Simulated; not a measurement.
Ideal-gas functions of `BOB(F)S` at 500 K and 1 bar, from a frequency run at PBE0-D4/def2-TZVP.

Molar mass 91.71 g/mol, point group C1 (symmetry number 1), electronic degeneracy 1, moments of inertia 95.737, 148.408, 243.109 u Å². Harmonic wavenumbers (cm⁻¹, unscaled): 56, 215, 235, 326, 379, 422, 597, 627, 828, 1009, 1058, 1141, 1263, 1356, 1429, 2552, 2664, 2718.

Use S(trans) = R[1.5 ln M + 2.5 ln T − 1.1517]; rotational temperatures θ = 24.2544 K / I; S(rot) = R[ln(√π/σ · √(T³/θAθBθC)) + 1.5]; for each mode x = 1.438777 ν̃/T, S = R[x/(eˣ − 1) − ln(1 − e⁻ˣ)] and H = RT x/(eˣ − 1); 1 cm⁻¹ = 0.0119627 kJ/mol; R = 8.31446 J/(mol·K).

Problem. By hand: the entropy, in J/(mol·K).

Solution. Translation 176.0. Rotation: θ = 0.2533, 0.1634, 0.0998 K, giving 117.6. Vibration, mode by mode: 23.50, 12.44, 11.72, 9.14, 7.99, 7.19, 4.77, 4.45, 2.82, 1.87, 1.67, 1.38, 1.04, 0.84, 0.71, 0.04, 0.03, 0.03, in all 91.7. Electronic 0.0. Sum 385.3 J/(mol·K).

Problem. By hand: H − E and G − E in kJ/mol, counted from the electronic energy.

Solution. Zero-point energy ½ × 18875 × 0.0119627 = 112.9; thermal vibration 23.7; translation, rotation and pV give 4 RT = 16.6. H − E = 153.2 kJ/mol, and G − E = 153.2 − 500 × 385.3/1000 = -39.4 kJ/mol.

Vibration gives 24 % of the entropy, 23.5 J/(mol·K) of it from the mode under 150 cm⁻¹: soft modes count most, and the harmonic formula is weakest for them. The sum counts one conformer and one mirror image; others add a mixing term.

Wall-clock times of runs on this molecule (8 atoms): PBE0-D4/def2-TZVP relaxation, 55 s; PBE0-D4/def2-TZVP vibrational analysis, 99 s. They ran on 2 threads of Arm Neoverse V2. The hosts were shared with other jobs. The program was a development build.
